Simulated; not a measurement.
Au3+, 76 electrons, occupied as [Xe] 4f14 5d8. All-electron calculation, Dirac Kohn-Sham, PBE, spin-unpolarised, spherical densities, point nucleus; open shells are shared between the two j in proportion to 2j + 1. Program: a radial shooting solver on a logarithmic mesh with Libxc functionals.

Normalised radial functions P(r) = r R(r) (large component), r in bohr:

r,4f7/2
0.001291,0.0000
0.001479,0.0000
0.001708,0.0000
0.001973,0.0000
0.002279,0.0000
0.002611,0.0000
0.003015,0.0000
0.003482,0.0000
0.004021,0.0000
0.004607,0.0000
0.005321,0.0000
0.006145,0.0000
0.007097,0.0000
0.00813,0.0001
0.00939,0.0001
0.01084,0.0002
0.01252,0.0003
0.01435,0.0005
0.01657,0.0008
0.01914,0.0013
0.0221,0.0022
0.02532,0.0036
0.02924,0.0059
0.03377,0.0096
0.039,0.0155
0.04468,0.0241
0.0516,0.0379
0.0596,0.0587
0.06883,0.0893
0.07885,0.1303
0.09107,0.1904
0.1052,0.2716
0.1215,0.3773
0.1392,0.5009
0.1607,0.6557
0.1856,0.8290
0.2143,1.0095
0.2456,1.1719
0.2836,1.3169
0.3275,1.4145
0.3783,1.4489
0.4334,1.4170
0.5005,1.3184
0.578,1.1656
0.6675,0.9775
0.7648,0.7870
0.8832,0.5913
1.02,0.4172
1.178,0.2749
1.35,0.1731
1.559,0.0980
1.8,0.0507
2.079,0.0236
2.382,0.0103
2.751,0.0038
3.177,0.0012
3.669,0.0003
4.203,0.0001
4.854,0.0000

4f7/2: eigenvalue -115.76 eV, 0 radial nodes, <r> = 0.502 bohr, 90 % of the charge inside 0.806 bohr.

Cost: the run behind this took 0.25 s (wall time) on one thread (processor not recorded).
